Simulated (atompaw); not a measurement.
# molybdenum: PAW (atompaw) pseudisation with PBEsol, scalar-relativistic reference atom.

The input file (atompaw 4.2.0.5):

```
Mo 42
GGA-PBESOL scalarrelativistic loggrid 1500 logderivrange -8 5 326
5 5 4 0 0 0
5 0 0
5 1 0
4 2 4
0 0 0
c
c
c
v
v
c
c
v
v
c
v
2
2.45 2.25 1.80 2.20
n
n
y
3.45
n
custom polynom2 7 10 vanderbiltortho besselshape
3 0 troulliermartins
1.55
1.65
1.70
2.10
2.45
2.45
PWSCFOUT
UPFDX 0.0125d0 UPFXMIN -7.d0 UPFZMESH 42.d0
END
```

Command:

```bash
atompaw < Mo.input > Mo.log
```

Output (summary file):

```
Completed calculations for Mo (AE)

 Exchange-correlation type: GGA, Perdew-Burke-Ernzerhof modified (PBEsol)

 Radial integration grid is logarithmic
 r0 =   2.0453037E-04 h =   8.5902757E-03   n =      1500 rmax =   8.0000000E+01

 Scalar relativistic calculation

 AEatom converged in  22 iterations
   nz     =  42.00
   delta  =       5.079209609222E-16

 All Electron Orbital energies:
  n  l      occupancy      energy
  1  0      2.0000000E+00 -1.4573953E+03
  2  0      2.0000000E+00 -2.0702157E+02
  3  0      2.0000000E+00 -3.6350476E+01
  4  0      2.0000000E+00 -6.0772238E+00
  5  0      0.0000000E+00 -1.2945009E+00
  2  1      6.0000000E+00 -1.8525572E+02
  3  1      6.0000000E+00 -2.9219249E+01
  4  1      6.0000000E+00 -4.1675852E+00
  5  1      0.0000000E+00 -9.2161901E-01
  3  2      1.0000000E+01 -1.7607862E+01
  4  2      4.0000000E+00 -1.5297857E+00

 Total energy
   Total                    :    -8091.23147812929801

 ---
 Completed calculations for Mo (SC)

 Exchange-correlation type: GGA, Perdew-Burke-Ernzerhof modified (PBEsol)

 Radial integration grid is logarithmic
 r0 =   2.0453037E-04 h =   8.5902757E-03   n =      1500 rmax =   8.0000000E+01

 Scalar relativistic calculation

 SCatom converged in   4 iterations
   nz     =  42.00
   delta  =       3.954492391242E-16

 Valence Electron Orbital energies:
  n  l      occupancy      energy
   4  0      2.0000000E+00 -6.0772238E+00
   5  0      0.0000000E+00 -1.2945009E+00
   4  1      6.0000000E+00 -4.1675852E+00
   5  1      0.0000000E+00 -9.2161901E-01
   4  2      4.0000000E+00 -1.5297857E+00

 Total energy
   Total                    :    -8091.23147811979379
   Valence                  :     -357.05177459425090

 PAW parameters:
       lmax =            2
         rc =    2.4667083846664530
        irc =         1095
   rc_shape =    2.2636406620180112
    rc_vloc =    1.8105028958801881
    rc_core =    2.2060448327166613
   Vloc: Norm-conserving Troullier-Martins with l= 3;e=   0.0000E+00
   Projector type: improved polynomial pseudization + Vanderbilt ortho.
   Bessel compensation charge shape zeroed at   2.2636E+00

 Number of basis functions     6
 No.   n  nodes  l      Energy         Cp coeff         Occ
  1    4    3    0   -0.6077224E+01  0.3802396E+01  0.2000000E+01
  2    5    4    0   -0.1294501E+01  0.2063229E+02  0.0000000E+00
  3    4    2    1   -0.4167585E+01  0.8406521E+00  0.6000000E+01
  4    5    3    1   -0.9216190E+00  0.1481645E+02  0.0000000E+00
  5    4    1    2   -0.1529786E+01  0.1573342E+02  0.4000000E+01
  6  999    2    2    0.3450000E+01 -0.1288695E+01  0.0000000E+00

 Eigenvalues of overlap operator (in the basis of projectors):
    1        2.80527149E-01
    2        6.96434206E-01
    3        1.08056680E+00
    4        6.60739799E+01
    5        2.89021947E+02
    6        8.66932821E+05

 Orbital leakage outside PAW augmentation regions
   orb  is_core?  %out_of_sphere
   1 0    T           0.00
   2 0    T           0.00
   3 0    T           0.00
   4 0    F           0.36
   5 0    F          67.27
   2 1    T          -0.00
   3 1    T           0.00
   4 1    F           1.33
   5 1    F          83.39
   3 2    T           0.00
   4 2    F          14.85

 Summary of PAW energies
   Total valence energy     :   -357.05184499331000
   Smooth energy            :    -14.46288928517051
   One center               :   -342.58895570813951
   Smooth kinetic           :     29.07988591224059
   Vloc energy              :    -42.58243665557885
   Smooth exch-corr         :    -11.17923558416637
   One-center xc            :   -230.34242005011589
```

The run took about 1.9 s on one core of a shared server CPU.
